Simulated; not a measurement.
Consider the cleavage of the Si–Si bond: `[AlH2][SiH]([SiH3])Cl` + `FCS` → `FCS[SiH3]` + `[AlH2][SiH2]Cl`.

Gas-phase electronic energies from the program, PBE0-D4/def2-TZVP geometries. CCSD(T)/CBS is the MP2 limit (def2-TZVPP, def2-QZVPP) plus CCSD(T) − MP2 in def2-TZVPP, frozen cores. Functionals use def2-TZVPP. B3LYP here is the variant with VWN-RPA as its local correlation; programs differ in this. HSE06 is defined as in plane-wave codes. One conformer a species, not always the lowest.

```tsv
level	ΔE (kJ/mol)	difference from CCSD(T)/CBS
LDA (SPW92)	-31.7	12.0
PBE-D4	-31.8	11.9
revPBE-D4	-34.1	9.6
BLYP-D4	-39.0	4.7
r2SCAN-D4	-40.0	3.7
PBE0-D4	-35.2	8.5
B3LYP-D4	-41.0	2.7
r2SCAN0-D4	-41.5	2.2
HSE06-D4	-35.1	8.6
BHLYP-D4	-44.9	-1.2
CAM-B3LYP-D4	-43.3	0.4
ωB97X-V	-42.7	1.0
ωB97M-V	-46.4	-2.7
B2PLYP	-45.2	-1.5
PBE-QIDH	-42.7	1.0
PBE	-32.5	11.2
revPBE	-32.3	11.4
BLYP	-39.5	4.2
r2SCAN	-40.3	3.4
PBE0	-36.1	7.6
B3LYP	-42.1	1.6
r2SCANh	-41.0	2.7
r2SCAN0	-42.0	1.7
HSE06	-36.1	7.6
BHLYP	-47.1	-3.4
CAM-B3LYP	-44.5	-0.8
LC-ωPBE	-39.7	4.0
HF/def2-SVP	-50.0	-6.3
MP2/def2-SVP	-44.4	-0.7
CCSD/def2-SVP	-39.1	4.6
CCSD(T)/def2-SVP	-38.4	5.3
HF/def2-TZVPP	-53.2	-9.5
MP2/def2-TZVPP	-49.6	-5.9
SCS-MP2/def2-TZVPP	-50.1	-6.4
CCSD/def2-TZVPP	-42.7	1.0
CCSD(T)/def2-TZVPP	-41.9	1.8
HF/def2-QZVPP	-53.6	-9.9
MP2/def2-QZVPP	-50.7	-7.0
MP2/CBS(def2)	-51.4	-7.7
CCSD/CBS(def2)	-44.5	-0.8
CCSD(T)/CBS	-43.7	0
```

Largest T1 diagnostic among the species: 0.012.

In def2-TZVPP, CCSD(T) changes the Hartree–Fock value by +11.3 kJ/mol (the triples alone add +0.8 kJ/mol) and MP2 changes it by +3.6 kJ/mol. From BLYP to BHLYP (50 % exact exchange), in def2-TZVPP and without D4, ΔE moves by −7.6 kJ/mol. Leaving LDA and LC-ωPBE aside and taking each functional with its dispersion term where it has one, the values spread over 14.6 kJ/mol, from ωB97M-V to PBE-D4.

CCSD(T)/CBS has its own doubt, a few kJ/mol and more with outer-core shells, so smaller differences from it don't rank the levels.

Wall-clock times of runs on species here (6 to 10 atoms): revPBE-D4/def2-TZVPP single point (4 runs), 1.1 to 3.9 s each; PBE-D4/def2-TZVPP single point (4 runs), 1.4 to 4.7 s each; CAM-B3LYP-D4/def2-TZVPP single point (4 runs), 1.5 to 7 s each; r2SCAN0-D4/def2-TZVPP single point (4 runs), 2.4 to 11 s each; MP2/def2-QZVPP single point (4 runs), 7 to 35 s each; PBE0-D4/def2-TZVP vibrational analysis (4 runs), 38 s to 4.3 min each. They ran on 2 threads of Arm Neoverse V1. The hosts were shared with other jobs. The program was a development build.
